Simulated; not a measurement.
Species: Pu29+. Configuration: [Kr] 4d10 4f14 5s2 5p3.

Method: Dirac Kohn-Sham, LB94 model potential, spin-unpolarised, spherical densities, finite nucleus; open shells fill j = l - 1/2 first; Fermi nuclear charge, rms radius 5.8948 fm; computed with a radial shooting solver on a logarithmic mesh with Libxc functionals.

Energy parts (eV):
part                   energy
kinetic             991311.91
electron-nucleus  -2018057.46
Hartree             241819.40
(The LB94 potential has no energy functional, so no total or exchange-correlation energy is given.)

Orbitals (lengths in bohr, moments of r in powers of bohr; r(90%) holds 90 % of the orbital's charge):
[
 {"orbital": "1s1/2", "occ.": "2", "eigenvalue (eV)": "-123076.1", "<1/r>": "127.4", "<r^4>": "1.740e-07", "r(90%)": "0.0245"},
 {"orbital": "2s1/2", "occ.": "2", "eigenvalue (eV)": "-23871.56", "<1/r>": "32.40", "<r^4>": "0.00002328", "r(90%)": "0.0865"},
 {"orbital": "2p1/2", "occ.": "2", "eigenvalue (eV)": "-23111.76", "<1/r>": "32.44", "<r^4>": "0.00001316", "r(90%)": "0.0747"},
 {"orbital": "2p3/2", "occ.": "4", "eigenvalue (eV)": "-18817.94", "<1/r>": "23.41", "<r^4>": "0.00002581", "r(90%)": "0.0886"},
 {"orbital": "3s1/2", "occ.": "2", "eigenvalue (eV)": "-6675.628", "<1/r>": "11.77", "<r^4>": "0.0008231", "r(90%)": "0.210"},
 {"orbital": "3p1/2", "occ.": "2", "eigenvalue (eV)": "-6320.052", "<1/r>": "11.71", "<r^4>": "0.0006921", "r(90%)": "0.202"},
 {"orbital": "3p3/2", "occ.": "4", "eigenvalue (eV)": "-5323.330", "<1/r>": "9.317", "<r^4>": "0.001127", "r(90%)": "0.227"},
 {"orbital": "3d3/2", "occ.": "4", "eigenvalue (eV)": "-4749.949", "<1/r>": "9.227", "<r^4>": "0.0007071", "r(90%)": "0.203"},
 {"orbital": "3d5/2", "occ.": "6", "eigenvalue (eV)": "-4549.432", "<1/r>": "8.755", "<r^4>": "0.0008122", "r(90%)": "0.210"},
 {"orbital": "4s1/2", "occ.": "2", "eigenvalue (eV)": "-2299.453", "<1/r>": "5.071", "<r^4>": "0.01626", "r(90%)": "0.440"},
 {"orbital": "4p1/2", "occ.": "2", "eigenvalue (eV)": "-2136.425", "<1/r>": "4.978", "<r^4>": "0.01631", "r(90%)": "0.441"},
 {"orbital": "4p3/2", "occ.": "4", "eigenvalue (eV)": "-1870.848", "<1/r>": "4.153", "<r^4>": "0.02502", "r(90%)": "0.491"},
 {"orbital": "4d3/2", "occ.": "4", "eigenvalue (eV)": "-1607.706", "<1/r>": "3.992", "<r^4>": "0.02529", "r(90%)": "0.495"},
 {"orbital": "4d5/2", "occ.": "6", "eigenvalue (eV)": "-1558.464", "<1/r>": "3.827", "<r^4>": "0.02833", "r(90%)": "0.509"},
 {"orbital": "4f5/2", "occ.": "6", "eigenvalue (eV)": "-1213.222", "<1/r>": "3.599", "<r^4>": "0.02650", "r(90%)": "0.503"},
 {"orbital": "4f7/2", "occ.": "8", "eigenvalue (eV)": "-1199.711", "<1/r>": "3.538", "<r^4>": "0.02790", "r(90%)": "0.510"},
 {"orbital": "5s1/2", "occ.": "2", "eigenvalue (eV)": "-1070.638", "<1/r>": "2.464", "<r^4>": "0.2130", "r(90%)": "0.832"},
 {"orbital": "5p1/2", "occ.": "2", "eigenvalue (eV)": "-1001.056", "<1/r>": "2.387", "<r^4>": "0.2342", "r(90%)": "0.854"},
 {"orbital": "5p3/2", "occ.": "1", "eigenvalue (eV)": "-918.3974", "<1/r>": "2.102", "<r^4>": "0.3266", "r(90%)": "0.926"},
 {"orbital": "5d3/2", "occ.": "0", "eigenvalue (eV)": "-808.6379", "<1/r>": "1.976", "<r^4>": "0.3956", "r(90%)": "0.975"},
 {"orbital": "5d5/2", "occ.": "0", "eigenvalue (eV)": "-793.3703", "<1/r>": "1.921", "<r^4>": "0.4287", "r(90%)": "0.995"},
 {"orbital": "6s1/2", "occ.": "0", "eigenvalue (eV)": "-630.2398", "<1/r>": "1.464", "<r^4>": "1.577", "r(90%)": "1.36"}
]

The highest occupied level is 5p3/2 at -918.40 eV. For comparison, the ionisation energy in NIST's Atomic Spectra Database is 930 eV (theoretical). In exact Kohn-Sham theory the highest level is minus the ionisation energy; the functional's error, spin-orbit coupling or QED terms that a run lacks, the filling of open shells and the uncertainty of a tabulated value can all part the two. Summed over all electrons, <r^2> = 6.605 bohr^2, which gives a Langevin (diamagnetic) susceptibility term of -5.23 x 10^-6 cm^3/mol.

Beside tabulated values, note that spin-unpolarised runs miss the spin-polarisation part of the exchange energy of open shells.

The run behind this took 0.16 s (wall time) on one thread (processor not recorded).
